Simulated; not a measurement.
Reactions of C$_{3}$H$_{6}$AlCl (`C=C[CH2][AlH][Cl]`).

Program: an electronic-structure code. Geometries: PBE0-D4/def2-TZVP. ΔE: electronic, gas phase. CBS: MP2 limit from def2 TZ/QZ plus the TZ coupled-cluster correction, frozen cores. This one scheme is used for every species, atoms too. DFT in def2-TZVPP. Open shells (•) are unrestricted, without spin–orbit coupling. Spin–orbit coupling would lower the free atoms: a little for Al, C, Cl. One conformer a species, not always the lowest.

| reaction | LDA (SPW92) (eV) |
| --- | --- |
| `C=C[CH2][AlH][Cl]` + NH₃ → `[NH2][AlH][Cl]` + `C=CC` | -0.75 |
| `C=C[CH2][AlH][Cl]` → Al• + 3 C• + Cl• + 6 H• | 48.86 |
| `C=C[CH2][AlH][Cl]` + `CNC` → `C[N](C)[AlH][Cl]` + `C=CC` | -0.78 |
| `C=C[CH2][AlH][Cl]` + H₂ → `[CH3][AlH][Cl]` + `C=C` | -0.23 |
| `C=C[CH2][AlH][Cl]` + `CC(O)F` → `C=COC(C)F` + `[CH3][AlH][Cl]` | 0.30 |

**Question.** Give the CCSD(T)/CBS values in the same order. (Best estimate.)

**Answer.** Computed: -0.98, 43.18, -0.98, -0.53, 0.25 eV.

Largest T1 diagnostic: 0.018, for Al•.

Wall-clock times of runs on species here: PBE0-D4/def2-TZVP vibrational analysis (11 runs), 0.15 s to 3.9 min each. They ran on 2 to 4 threads of various AMD EPYC, Arm Neoverse and Intel Xeon processors (where recorded). Some shared hosts; development build.
